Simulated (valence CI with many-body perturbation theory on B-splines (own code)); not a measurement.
# Rg XCVIII: electric-dipole lines

Level of theory: valence CI with perturbative core correlation (CI+MBPT): four valence electrons over a frozen Dirac-Fock core [Ne], radial functions for each j: 11 s, 11 p, 9 d, 7 f, 5 g, 2 h, 1 i, with the one-electron correlation potential Σ1 (screened to all orders), the two-electron term Σ2, the three-electron term Σ3, Breit, model QED; selected single and double excitations, second order for the rest (own B-spline code, finite nucleus).

No measured spectrum was set against this ion. As an estimate, large intervals hold to a few tenths of a per cent, small ones and those within an open d or f shell to about a per cent. The start configuration was taken from a lighter ion of the sequence.

Lines 101 to 150 of 283 in falling wavelength, among levels below 527.73 Ry, chosen from the strongest by gf and those to the six lowest levels. Wavelengths and rates use the calculated energies. Electric multipoles are in the length gauge, E1 and E2 with the static RPA response of the core. Weak lines are less certain than strong ones. Lines between different terms over intervals too small for the method are left out, as are lines whose strength nearly cancels. The highest levels of a list are the least certain.

Levels are named by their leading jj configuration (3d3/2^4 stands for four electrons in 3d with j = 3/2), which in mixed levels can hold well under half, so a name can repeat and another be missing. Letters in brackets count levels of one name in rising energy.

| λ vac (nm) | Upper | Lower | A (s⁻¹) | S (a.u.) |
| --- | --- | --- | --- | --- |
| 1.330 | (3s 3p1/2 3p3/2 3d5/2) J=3 [a] | (3s 3p1/2 3p3/2^2) J=2 [a] | 4.15e+12 | 3.37e-02 |
| 1.330 | (3s^2 3d3/2 3d5/2) J=3 | (3s^2 3p3/2 3d3/2) J=3 | 3.70e+11 | 3.00e-03 |
| 1.327 | (3s 3p1/2 3p3/2 3d5/2) J=2 [c] | (3s 3p1/2 3p3/2^2) J=2 [b] | 9.84e+11 | 5.68e-03 |
| 1.326 | (3s 3p1/2 3p3/2 3d5/2) J=1 [b] | (3s 3p1/2 3p3/2^2) J=0 | 1.82e+12 | 6.27e-03 |
| 1.323 | (3s 3p1/2 3p3/2 3d5/2) J=3 [d] | (3s 3p1/2 3p3/2^2) J=2 [b] | 3.24e+12 | 2.59e-02 |
| 1.323 | (3s^2 3p3/2 3d5/2) J=3 | (3s^2 3p3/2^2) J=2 | 5.42e+12 | 4.33e-02 |
| 1.317 | (3s 3p1/2 3p3/2 3d5/2) J=4 [c] | (3s 3p1/2 3p3/2^2) J=3 | 2.77e+12 | 2.81e-02 |
| 1.315 | (3s^2 3d3/2 3d5/2) J=4 | (3s^2 3p3/2 3d3/2) J=3 | 2.97e+12 | 3.00e-02 |
| 1.306 | (3s 3p1/2 3p3/2 3d5/2) J=3 [b] | (3s 3p1/2 3p3/2^2) J=2 [a] | 3.34e+11 | 2.57e-03 |
| 1.299 | (3s 3p1/2^2 3d5/2) J=2 | (3s 3p1/2^2 3p3/2) J=2 | 3.92e+11 | 2.12e-03 |
| 1.297 | (3s 3p1/2 3p3/2 3d5/2) J=1 [a] | (3s 3p1/2 3p3/2^2) J=2 [a] | 3.82e+11 | 1.23e-03 |
| 1.295 | (3s^2 3p3/2 3d5/2) J=1 | (3s^2 3p3/2^2) J=2 | 3.75e+11 | 1.20e-03 |
| 1.280 | (3s 3p1/2 3p3/2 3d5/2) J=3 [d] | (3s 3p1/2 3p3/2^2) J=3 | 2.16e+11 | 1.56e-03 |
| 1.275 | (3s 3p1/2 3p3/2 3d5/2) J=3 [c] | (3s 3p1/2 3p3/2^2) J=2 [a] | 4.39e+11 | 3.14e-03 |
| 0.4971 | (3s^2 3p3/2^2) J=2 | (3s^2 3p1/2 3d3/2) J=2 | 1.96e+10 | 5.94e-06 |
| 0.4960 | (3s^2 3p3/2^2) J=2 | (3s 3p1/2^2 3p3/2) J=1 | 1.72e+11 | 5.17e-05 |
| 0.4893 | (3s^2 3p3/2^2) J=0 | (3s 3p1/2^2 3p3/2) J=1 | 1.64e+11 | 9.47e-06 |
| 0.4892 | (3s^2 3p3/2^2) J=2 | (3s 3p1/2^2 3p3/2) J=2 | 5.94e+10 | 1.72e-05 |
| 0.3971 | (3s 3p1/2 3p3/2 3d3/2) J=2 [a] | (3s^2 3p1/2 3d3/2) J=2 | 2.77e+12 | 4.29e-04 |
| 0.3965 | (3s 3p1/2 3p3/2^2) J=2 [a] | (3s^2 3p1/2 3p3/2) J=2 | 3.01e+11 | 4.64e-05 |
| 0.3964 | (3s 3p1/2 3p3/2 3d3/2) J=2 [a] | (3s 3p1/2^2 3p3/2) J=1 | 1.99e+12 | 3.06e-04 |
| 0.3961 | (3s 3p1/2 3p3/2 3d5/2) J=2 [a] | (3s^2 3p1/2 3d5/2) J=2 | 1.51e+13 | 2.31e-03 |
| 0.3957 | (3s 3p1/2 3p3/2 3d3/2) J=1 [a] | (3s^2 3p1/2 3d3/2) J=2 | 1.56e+12 | 1.43e-04 |
| 0.3954 | (3s 3p1/2 3p3/2 3d3/2) J=0 | (3s 3p1/2^2 3p3/2) J=1 | 9.30e+11 | 2.84e-05 |
| 0.3950 | (3s 3p1/2 3p3/2 3d3/2) J=1 [a] | (3s 3p1/2^2 3p3/2) J=1 | 5.27e+09 | 4.81e-07 |
| 0.3949 | (3s 3p1/2 3p3/2^2) J=2 [a] | (3s^2 3p1/2 3p3/2) J=1 | 2.68e+13 | 4.08e-03 |
| 0.3946 | (3s 3p1/2 3p3/2 3d3/2) J=2 [d] | (3s^2 3p1/2 3d3/2) J=1 | 1.67e+13 | 2.53e-03 |
| 0.3945 | (3s 3p1/2 3p3/2 3d3/2) J=3 [a] | (3s^2 3p1/2 3d3/2) J=2 | 1.94e+12 | 4.12e-04 |
| 0.3934 | (3s 3p1/2 3d3/2^2) J=2 [a] | (3s 3p1/2^2 3d3/2) J=2 | 4.52e+12 | 6.78e-04 |
| 0.3927 | (3s 3p1/2 3p3/2 3d5/2) J=3 [b] | (3s^2 3p1/2 3d5/2) J=3 | 1.40e+13 | 2.92e-03 |
| 0.3923 | (3s 3p1/2 3p3/2^2) J=3 | (3s^2 3p1/2 3p3/2) J=2 | 1.88e+13 | 3.92e-03 |
| 0.3921 | (3s 3p1/2 3p3/2 3d3/2) J=2 [a] | (3s 3p1/2^2 3p3/2) J=2 | 1.69e+11 | 2.52e-05 |
| 0.3916 | (3s 3p1/2 3p3/2 3d5/2) J=4 [b] | (3s^2 3p1/2 3d5/2) J=3 | 9.22e+12 | 2.46e-03 |
| 0.3908 | (3s 3p1/2 3p3/2 3d5/2) J=2 [b] | (3s^2 3p1/2 3d5/2) J=3 | 1.79e+13 | 2.63e-03 |
| 0.3907 | (3s 3p1/2 3p3/2 3d3/2) J=1 [a] | (3s 3p1/2^2 3p3/2) J=2 | 2.20e+12 | 1.94e-04 |
| 0.3904 | (3s 3p1/2 3p3/2 3d3/2) J=2 [e] | (3s^2 3p1/2 3d3/2) J=1 | 5.47e+13 | 8.04e-03 |
| 0.3904 | (3s 3p1/2 3p3/2 3d3/2) J=2 [b] | (3s^2 3p1/2 3d3/2) J=2 | 2.10e+12 | 3.08e-04 |
| 0.3898 | (3s 3p1/2 3p3/2 3d5/2) J=3 [c] | (3s^2 3p1/2 3d5/2) J=3 | 5.66e+12 | 1.16e-03 |
| 0.3897 | (3s 3p1/2 3p3/2 3d3/2) J=2 [b] | (3s 3p1/2^2 3p3/2) J=1 | 3.22e+13 | 4.70e-03 |
| 0.3895 | (3s 3p1/2 3p3/2 3d3/2) J=3 [a] | (3s 3p1/2^2 3p3/2) J=2 | 2.49e+12 | 5.07e-04 |
| 0.3895 | (3s 3p1/2 3p3/2 3d5/2) J=4 [c] | (3s^2 3p1/2 3d5/2) J=3 | 4.12e+13 | 1.08e-02 |
| 0.3893 | (3s 3p1/2 3p3/2 3d3/2) J=1 [d] | (3s^2 3p1/2 3d3/2) J=1 | 2.08e+13 | 1.82e-03 |
| 0.3893 | (3s 3p1/2 3p3/2^2) J=0 | (3s^2 3p1/2 3p3/2) J=1 | 2.67e+13 | 7.77e-04 |
| 0.3892 | (3s 3p1/2 3p3/2 3d5/2) J=3 [c] | (3s^2 3p1/2 3d5/2) J=2 | 6.80e+13 | 1.39e-02 |
| 0.3885 | (3s^2 3d3/2^2) J=0 [a] | (3s^2 3p1/2 3d3/2) J=1 | 4.41e+13 | 1.28e-03 |
| 0.3884 | (3s 3p1/2 3p3/2^2) J=2 [b] | (3s^2 3p1/2 3p3/2) J=2 | 4.88e+13 | 7.05e-03 |
| 0.3883 | (3s 3p1/2 3p3/2 3d3/2) J=2 [c] | (3s^2 3p1/2 3d3/2) J=2 | 3.85e+13 | 5.57e-03 |
| 0.3883 | (3s 3p1/2 3p3/2 3d5/2) J=1 [b] | (3s^2 3p1/2 3d5/2) J=2 | 3.27e+13 | 2.84e-03 |
| 0.3880 | (3s 3p1/2^2 3p3/2) J=1 | (3s^2 3p1/2^2) J=0 | 2.11e+13 | 1.83e-03 |
| 0.3877 | (3s 3p1/2 3p3/2 3d3/2) J=2 [c] | (3s 3p1/2^2 3p3/2) J=1 | 9.21e+12 | 1.32e-03 |

The calculation behind this took 3 min of wall time on one thread of Arm Neoverse V2. The host was shared with other jobs.
